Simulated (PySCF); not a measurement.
All of these have the formula C3H7NOSi. The calculation used TDDFT CAM-B3LYP/def2-SVPD, vertical, gas phase, core orbitals frozen in the response (PySCF 2.14.0, density-fitted response routines). Geometries: GFN2-xTB; one conformer of each isolated species. Triplets are in the Tamm–Dancoff approximation.

A. `C=NC[SiH2]C=O`
B. `C=N[C@@H]1OC[SiH2]1`
C. `N[Si@H]1C=CCO1`
D. `O[Si@@H]1NCC=C1`

Lowest singlet levels (six at most, fewer where fewer were computed) with oscillator strengths:

1. 390 nm (f 0.001); 253 nm (f 0.003); 202 nm (f 0.009); 197 nm (f 0.024); 189 nm (f 0.048); 186 nm (f 0.034); T1 2.50 eV
2. 207 nm (f 0.035); 194 nm (f 0.004); 182 nm (f 0.011); 176 nm (f 0.152); 172 nm (f 0.061); 169 nm (f 0.044); T1 4.40 eV
3. 242 nm (f 0.003); 197 nm (f 0.059); 189 nm (f 0.004); 187 nm (f 0.194); 181 nm (f 0.032); 178 nm (f 0.052); T1 4.36 eV
4. 194 nm (f 0.013); 184 nm (f 0.054); 178 nm (f 0.193); 172 nm (f 0.002); 171 nm (f 0.003); 165 nm (f 0.014); T1 4.44 eV

Question: Match each spectrum to its molecule.

Answer: 1 = A, 2 = D, 3 = B, 4 = C.
- A: S1 at 3.18 eV, HOMO→LUMO (88%); Löwdin shares by element: HOMO oxygen 48%, carbon 19% or more, silicon 11%, hydrogen 9% or more; LUMO carbon 35% or more, oxygen 30%, silicon 13%, hydrogen 6% or more (atoms not listed hold the other 16%); HOMO -8.27 and LUMO -0.35 eV.
- B: S1 at 5.12 eV, HOMO→LUMO+1 (39%), HOMO→LUMO (28%), HOMO-1→LUMO+1 (11%); Löwdin shares by element: HOMO nitrogen 38%, oxygen 24%, carbon 20% or more (atoms not listed hold the other 18%); LUMO silicon 35%, hydrogen 19% or more, carbon 10% or more (atoms not listed hold the other 35%); HOMO -8.67 and LUMO 0.50 eV.
- C: S1 at 6.38 eV, HOMO→LUMO (86%); Löwdin shares by element: HOMO nitrogen 55%, silicon 13%, hydrogen 8% or more, carbon 8% or more (atoms not listed hold the other 17%); LUMO carbon 42% or more, silicon 17%, nitrogen 7% (atoms not listed hold the other 34%); HOMO -8.81 and LUMO 0.97 eV.
- D: S1 at 6.00 eV, HOMO→LUMO (88%); Löwdin shares by element: HOMO nitrogen 55%, carbon 13% or more, silicon 9%, hydrogen 5% or more (atoms not listed hold the other 18%); LUMO carbon 42% or more, silicon 18%, oxygen 14% (atoms not listed hold the other 27%); HOMO -8.33 and LUMO 0.84 eV.

Timing: 4 timed runs behind this (TDDFT CAM-B3LYP/def2-SVPD; inputs of 13 atoms) took 38 to 54 s of wall time each, on one thread of Arm Neoverse N1 or Arm Neoverse V1. The hosts were shared with other jobs, which can slow a run.
